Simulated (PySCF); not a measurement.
Steps of a relaxation of [Ce(CO3)]2+

[Ce(CO3)]2+ (singlet). PySCF 2.14.0, RKS PBE0, Ce lcecp-2-SVP with ECP46, O def2-SVP, C def2-SVP; non-relativistic Hamiltonian with scalar-relativistic core potentials where named; density fitting; no spin-orbit coupling. Origin of the start: template. Columns: position (Å) and force (eV/Å). Energies are counted from the last step; some of the 9 steps are shown. Forces carry noise of the integration grid, about 0.01 to 0.03 eV/Å.

Run from Python with OMP_NUM_THREADS=2. Where DIIS fails, smearing, a level shift and second-order steps follow.
It took 24 s on 2 threads of Arm Neoverse V1, on a shared host, from the converged density of the start.

```xyz
5
step 0  E = 2.921 eV
Ce    0.0000    0.0000   -0.8379     0.00    0.00    6.37
O     1.1000    0.0000    1.3036    -0.22    0.00   -4.71
O    -1.1000    0.0000    1.3036     0.22    0.00   -4.71
C     0.0000    0.0000    1.9836     0.00    0.00    6.84
O     0.0000    0.0000    3.2336     0.00    0.00   -3.80
```

```xyz
5
step 3  E = 0.104 eV
Ce    0.0000    0.0000   -0.5808     0.00    0.00    2.33
O     1.0946    0.0000    1.1403    -0.96    0.00   -0.76
O    -1.0946    0.0000    1.1403     0.96    0.00   -0.76
C     0.0000    0.0000    2.0585     0.00    0.00    1.34
O     0.0000    0.0000    3.2283     0.00    0.00   -2.14
```

```xyz
5
step 5  E = 0.001 eV
Ce    0.0000    0.0000   -0.5301     0.00    0.00   -0.08
O     1.0834    0.0000    1.1298     0.02    0.00    0.13
O    -1.0834    0.0000    1.1298    -0.02    0.00    0.13
C     0.0000    0.0000    2.0541     0.00    0.00   -0.19
O     0.0000    0.0000    3.2029     0.00    0.00    0.01
```

Question: Where does the relaxation end?

Answer: It converges at step 8 in C2v:
```xyz
5
step 8  E = 0
Ce    0.0000    0.0000   -0.5299
O     1.0842    0.0000    1.1326
O    -1.0842    0.0000    1.1326
C     0.0000    0.0000    2.0508
O     0.0000    0.0000    3.2003
```

Question: How did the contacts change?

Answer: 
```csv
contact,start (Å),end (Å)
Ce1–O2 (CO3),2.407,1.985
```
